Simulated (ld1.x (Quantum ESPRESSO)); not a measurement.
# Logarithmic derivatives: U, PAW

uranium (U), PAW, made with ld1.x (Quantum ESPRESSO) 7.5 (PBE, fully relativistic). Core [Rn], reference 5f3 6d1 7s0 7p0 (charge +2). Waves: 7s (bound, empty): rcut 2.65, rcutus 3.10 bohr; 7s channel at 1.85 Ry: rcut 2.65, rcutus 3.10 bohr; 7p (bound, empty): rcut 2.75, rcutus 3.50 bohr; 7p channel at 1.4 Ry: rcut 2.75, rcutus 3.50 bohr; 6d (bound): rcut 3.10, rcutus 3.70 bohr; 6d channel at 1.75 Ry: rcut 3.10, rcutus 3.70 bohr; 5f (bound): rcut 1.45, rcutus 1.60 bohr; 5f channel at 2.85 Ry: rcut 1.45, rcutus 1.60 bohr. Local part: all-electron potential smoothed inside 2.85 bohr (lloc = -2). Core correction: Bessel-smoothed model core inside 1.00 bohr. Augmentation charge: PSQ, inside the norm-conserving radii.

Open shells are filled in proportion to 2j + 1 (rel_dist='average').

The phase is arctan(r·u′/u) with u = r·R(r), unwrapped; energies in Ry, scanned from -3 to 5 Ry. A pole is an energy at which the radial function vanishes at the test radius. The pseudo phase is shifted by a multiple of π to meet the all-electron one at the reference energy, and phase errors are pseudo minus all-electron; the curves can meet again beyond the range given. Levels narrower than the energy grid can be missing from the lists of poles.

```json
{"channel": "s", "radius (bohr)": "3.99", "reference energy (Ry)": "-1.09", "poles, all-electron": "-0.37, 3.71", "poles, pseudo": "-0.37, 3.76", "unbroken range about the reference energy with phases within 0.05 rad": "the whole range", "phase error 1 Ry above the reference energy (rad)": "+0.001"}
{"channel": "p1/2", "radius (bohr)": "3.99", "reference energy (Ry)": "-0.81", "poles, all-electron": "0.28, 4.55", "poles, pseudo": "0.27, 2.23, 4.81", "unbroken range about the reference energy with phases within 0.05 rad": "below 1.8", "phase error 1 Ry above the reference energy (rad)": "-0.003"}
{"channel": "p3/2", "radius (bohr)": "3.99", "reference energy (Ry)": "-0.72", "poles, all-electron": "-2.47, 0.75", "poles, pseudo": "-1.64, 0.76", "unbroken range about the reference energy with phases within 0.05 rad": "-1.5 to 2.4", "phase error 1 Ry above the reference energy (rad)": "+0.003"}
{"channel": "d3/2", "radius (bohr)": "3.99", "reference energy (Ry)": "-1.07", "poles, all-electron": "-0.84, 2.18", "poles, pseudo": "-0.85, 2.16", "unbroken range about the reference energy with phases within 0.05 rad": "below 0.1", "phase error 1 Ry above the reference energy (rad)": "-0.032"}
{"channel": "d5/2", "radius (bohr)": "3.99", "reference energy (Ry)": "-1.02", "poles, all-electron": "-0.76, 2.31", "poles, pseudo": "-0.77, 2.27", "unbroken range about the reference energy with phases within 0.05 rad": "below 0.1", "phase error 1 Ry above the reference energy (rad)": "-0.030"}
{"channel": "f5/2", "radius (bohr)": "3.99", "reference energy (Ry)": "-1.22", "poles, all-electron": "-1.20, 1.14, 4.69", "poles, pseudo": "-1.20, 1.15, 4.73", "unbroken range about the reference energy with phases within 0.05 rad": "the whole range", "phase error 1 Ry above the reference energy (rad)": "+0.008"}
{"channel": "f7/2", "radius (bohr)": "3.99", "reference energy (Ry)": "-1.16", "poles, all-electron": "-1.14, 1.17, 4.75", "poles, pseudo": "-1.14, 1.18, 4.79", "unbroken range about the reference energy with phases within 0.05 rad": "the whole range", "phase error 1 Ry above the reference energy (rad)": "+0.010"}
```

The ghost test of this file was not conclusive.

Phases in the p1/2 channel:

```tsv
E (Ry)	all-electron	pseudo
-3.00	1.408	1.386
-2.52	1.362	1.356
-2.04	1.310	1.305
-1.56	1.200	1.196
-1.08	0.774	0.771
-0.60	-1.037	-1.039
-0.12	-1.461	-1.464
0.36	-1.585	-1.588
0.84	-1.667	-1.669
1.32	-1.768	-1.768
1.80	-2.014	-2.043
2.28	-3.566	-4.880
2.76	-4.426	-7.264
3.24	-4.581	-7.651
3.72	-4.648	-7.753
4.20	-4.689	-7.807
4.68	-4.721	-7.845
```

The calculation behind this took 2.3 s of wall time on one thread (processor not recorded).
